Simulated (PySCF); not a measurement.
# Magnetisability: `C1=C[C@@H](OC)OC[C@H]1F`, C6H9FO2

Geometry:
| atom | x (Å) | y (Å) | z (Å) |
| --- | --- | --- | --- |
| C1 | 2.622 | 0.743 | 0.193 |
| O2 | 1.644 | -0.182 | -0.233 |
| C3 | 0.585 | -0.348 | 0.672 |
| C4 | -0.220 | -1.525 | 0.188 |
| C5 | -1.456 | -1.390 | -0.261 |
| C6 | -2.123 | -0.048 | -0.290 |
| F7 | -2.901 | 0.073 | -1.424 |
| C8 | -1.053 | 1.046 | -0.272 |
| O9 | -0.181 | 0.823 | 0.816 |
| H10 | 3.348 | 0.806 | -0.614 |
| H11 | 2.181 | 1.727 | 0.377 |
| H12 | 3.112 | 0.394 | 1.109 |
| H13 | 0.980 | -0.540 | 1.686 |
| H14 | 0.293 | -2.472 | 0.198 |
| H15 | -2.035 | -2.223 | -0.628 |
| H16 | -2.809 | 0.063 | 0.562 |
| H17 | -0.504 | 1.026 | -1.222 |
| H18 | -1.490 | 2.035 | -0.120 |

Computed, not measured: GIAO PBE/pcSseg-1 magnetisability, rotational g tensor and spin-rotation constants, non-relativistic, gas phase (PySCF). Geometry: GFN2-xTB.

Question: How diamagnetic is it, and how anisotropic?

Answer: Isotropic -1191 × 10⁻³⁰ J/T², or -71.7 × 10⁻⁶ cm³/mol; principal values -1269, -1178, -1126 × 10⁻³⁰ J/T², anisotropy 125 × 10⁻³⁰ J/T² (root of half the summed squared differences of the principal values). The susceptibility is in cgs units.

Question: Split it along the inertial axes a, b, c into diamagnetic and paramagnetic parts about the centre of mass, with the quadrupole moment.

Answer: 
| axis | χ (10⁻⁶ cm³/mol) | diamagnetic (10⁻⁶ cm³/mol) | paramagnetic (10⁻⁶ cm³/mol) | summed x² of all electrons (Å²) | quadrupole Θ (D Å) |
| --- | --- | --- | --- | --- | --- |
| a | -73.5 | -446.8 | 373.3 | 247.5 | +1.10 |
| b | -68.5 | -1196.9 | 1128.4 | 70.7 | +3.49 |
| c | -73.2 | -1350.0 | 1276.8 | 34.6 | -4.59 |

Anisotropies 2χaa − χbb − χcc = -5.2 and 2χbb − χaa − χcc = +9.6 × 10⁻⁶ cm³/mol. Θ is traceless in Buckingham's convention.

Question: And the rotational g tensor?

Answer: 
| axis | rotational constant (GHz) | g | nuclear part | electronic part |
| --- | --- | --- | --- | --- |
| a | 3.5842 | -0.0344 | 0.5942 | -0.6286 |
| b | 1.0643 | -0.0134 | 0.5508 | -0.5642 |
| c | 0.9422 | -0.0077 | 0.5575 | -0.5652 |

Asymmetric top; isotopes 12C, 19F, 1H, 16O; no vibrational averaging.

The PySCF run behind this (18 atoms in its input) took 66 s on one thread of Arm Neoverse V1, with a peak memory of 0.69 GiB. The host was shared with other jobs.
